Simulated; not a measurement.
Reaction (homolysis of the C–N bond): `BNC(C)C` → `C[CH]C`• + `B[NH]`•

Computed with an electronic-structure code on PBE0-D4/def2-TZVP structures; ΔE is electronic, products minus reactants. CCSD(T)/CBS is the MP2 limit (def2-TZVPP, def2-QZVPP) plus CCSD(T) − MP2 in def2-TZVPP, frozen cores. DFT in def2-TZVPP. No spin–orbit coupling; open shells (•) take unrestricted orbitals. Each species was taken in one conformer, which may not be the lowest.

`BNC(C)C`:

Z-matrix (Å, degrees):
```
C
N 1 1.452
C 1 1.521 2 110.8
C 1 1.521 2 110.8 3 -124.3
H 1 1.094 2 105.9 3 117.9
B 2 1.382 1 127.4 3 -117.1
H 2 1.011 1 113.2 3 62.8
H 3 1.091 1 110.8 2 57.6
H 3 1.092 1 110.9 2 178.3
H 3 1.095 1 110.7 2 -62.3
H 4 1.092 1 110.9 2 -178.2
H 4 1.095 1 110.7 2 62.3
H 4 1.091 1 110.8 2 -57.6
H 6 1.199 2 118.9 1 -0.0
H 6 1.197 2 118.9 1 179.9
```

`C[CH]C`•:

Cartesian coordinates in Å:
```
C -0.037 -1.002 -0.817
C -0.457 -0.193 0.350
C 0.186 1.110 0.637
H 0.020 -0.393 -1.727
H -0.717 -1.834 -1.008
H 0.968 -1.432 -0.677
H -1.081 -0.650 1.109
H 0.244 1.735 -0.262
H -0.348 1.672 1.406
H 1.223 0.987 0.989
```

`B[NH]`•:

Cartesian coordinates in Å:
```
B -0.395 0.003 0.283
N 0.710 -0.163 -0.436
H -0.977 1.062 0.221
H -0.819 -0.875 0.988
H 1.482 -0.027 -1.055
```

| species | r2SCANh energy (Eh) |
| --- | --- |
| `BNC(C)C` | -199.91422 |
| `C[CH]C`• | -118.44090 |
| `B[NH]`• | -81.32992 |

**Question.** Work out ΔE.

**Answer.** ΔE = (-118.44090) + (-81.32992) − (-199.91422) = 0.14340 Eh = +3.90 eV. CCSD(T)/CBS gives +4.49 eV.

Largest T1 diagnostic among the species: 0.030.

From PBE to PBE0 (25 % exact exchange), in def2-TZVPP and without D4, ΔE moves by +0.10 eV. Leaving LDA and LC-ωPBE aside and taking each functional with its dispersion term where it has one, the values, not all of them listed here, spread over 0.52 eV, from r2SCAN-D4 to PBE-QIDH. LDA lies +0.78 eV from PBE without D4, its usual overbinding.

Wall-clock times of runs on species here (5 to 15 atoms): LC-wPBE/def2-TZVPP single point, 2.5 s on 4 threads; r2SCAN-D4/def2-TZVPP single point (3 runs), 2.3 to 4.7 s each on 2 to 4 threads; MP2/def2-QZVPP single point (3 runs), 6 to 27 s each on 2 to 4 threads; CCSD(T)/def2-TZVPP single point (3 runs), 8 s to 11 min each on 2 to 4 threads. The processor was Arm Neoverse V2 (where recorded). Some hosts were shared with other jobs. The program was a development build.
